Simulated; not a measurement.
Reactions of `[NH2][GeH2][CH]=S`.

Calculated with an electronic-structure code (gas phase, PBE0-D4/def2-TZVP geometries, no zero-point term in ΔE). CBS: MP2 limit from def2 TZ/QZ plus the TZ coupled-cluster correction, frozen cores. This one scheme is used for every species, atoms too. DFT in def2-TZVPP. No spin–orbit coupling; open shells (•) take unrestricted orbitals. Spin–orbit coupling would lower the free atoms: a little for C, S; clearly for Ge. Bonds to Ge are less sure, by a few kJ/mol each and by 10 to 20 or more in all where they break to atoms, as the def2 sets lack core-valence functions. Scalar relativity is left out up to krypton. One conformer a species, not always the lowest.

| reaction | B2PLYP (kcal/mol) | CCSD(T)/CBS(def2) (kcal/mol) |
| --- | --- | --- |
| `[NH2][GeH2][CH]=S` → C• + Ge• + 5 H• + N• + S• | 680.3 | 691.5 |
| `[NH2][GeH2][CH]=S` + `OBF` → `[NH2][GeH2][O]BF` + `C=S` | -14.1 | -12.8 |
| `[NH2][GeH2][CH]=S` + `C=N` → `C=[N][GeH2][NH2]` + `C=S` | -4.9 | -4.1 |
| `[NH2][GeH2][CH]=S` + `CB(C)O` → `S=[CH][GeH3]` + `CB(O)CN` | 23.2 | 23.1 |
| `[NH2][GeH2][CH]=S` + `[NH2][GeH2][OH]` → `[NH2][GeH2][O][GeH2][NH2]` + `C=S` | -17.1 | -16.7 |
| `[NH2][GeH2][CH]=S` + NH₃ → `[NH2][GeH2][NH2]` + `C=S` | -4.9 | -4.2 |
| `[NH2][GeH2][CH]=S` → `N=[CH][GeH2][SH]` | -8.4 | -7.5 |

Largest T1 diagnostic: 0.016, for `C=S`.

Wall-clock times of runs on species here: CCSD(T)/def2-TZVPP single point (14 runs), 1.6 s to 3.2 min each. They ran on 2 to 4 threads of various AMD EPYC and Arm Neoverse processors (where recorded), plus one NVIDIA H100 GPU for one of the runs. Some shared hosts and GPUs; development build.
